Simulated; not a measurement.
Species: the zirconium ion Zr+. Configuration: [Ar] 3d10 4s2 4p5.75 4d2 5s1 4f0.25 (fractional occupations, a model configuration). All-electron calculation, Dirac Kohn-Sham, PBEsol, spin-unpolarised, spherical densities, finite nucleus; open shells fill j = l - 1/2 first; Fermi nuclear charge, rms radius 4.2694 fm. Program: a radial shooting solver on a logarithmic mesh with Libxc functionals.

Radial electron density D(r) = 4 pi r^2 rho(r):

```
   r/bohr * D(r) (the largest magnitude, 59.9, reaches the edge; | marks zero)
 0.001472 |*
 0.002043 | *
 0.002836 |   *
 0.003906 |      *
 0.005422 |          *
 0.007527 |                 *
  0.01037 |                          *
  0.01439 |                                   *
  0.01998 |                                           *
  0.02751 |                                             *
  0.03819 |                                          *
  0.05301 |                                      *
  0.07301 |                                           *
   0.1013 |                                                      *
   0.1407 |                                                    *
   0.1937 |                                     *
    0.269 |                                   *
   0.3734 |                                         *
   0.5142 |                             *
   0.7138 |           *
   0.9908 |        *
    1.364 |      *
    1.894 |  *
    2.629 |*
    3.621 *
    5.027 *
    6.978 *
     9.61 *
    13.34 *
    18.52 *
     25.5 *
```

D(r) has 4 maxima, at r = 0.0260, 0.115, 0.367, 10.7 bohr, and minima at 0.0530, 0.235, 7.68 bohr, inside which lie 2.07, 11.06, 38.79 electrons.

The run behind this took 0.13 s of wall time on one thread (processor not recorded).
